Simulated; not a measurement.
Fractional charge and spin in the 7p shell of moscovium: the spin-up occupation runs from 1 to 2 and the spin-down occupation from 0 to 1; the fullest corner is Mc, [Rn] 5f14 6d10 7s2 7p(up 2, down 1). Method: scalar-relativistic Kohn-Sham, LDA (Slater exchange, Perdew-Wang correlation), spin-polarised, spherical densities, finite nucleus; Fermi nuclear charge, rms radius of each element as measured or else 0.836 A^(1/3) + 0.57 fm; computed with a radial shooting solver on a logarithmic mesh with Libxc functionals. Energy (eV) minus the two flat planes that join the four corners (they meet along the diagonal where the two added fractions sum to one electron); zero is where a piecewise linear energy would lie.

down \ up,1,1.5,2
0,0.000,-0.897,0.000
0.5,-0.867,0.140,-0.759
1,0.000,-0.789,0.000

Corners above the fullest one (they belong to Mc+ and the next ion): (up 2, down 0) 7.172 eV, (up 1, down 1) 7.722 eV, (up 1, down 0) 22.095 eV. With half an added electron in each spin the energy lies 0.140 eV from the planes, and with half an added electron in spin up alone -0.897 eV. The planes are only a guide here: the flat-plane condition holds for ground states with one frontier orbital, while this shell is degenerate and averaged over m.

Run times: 9 timed runs behind this took 0.48 to 5.8 s of wall time each (median 0.49 s), on one thread (processor not recorded).
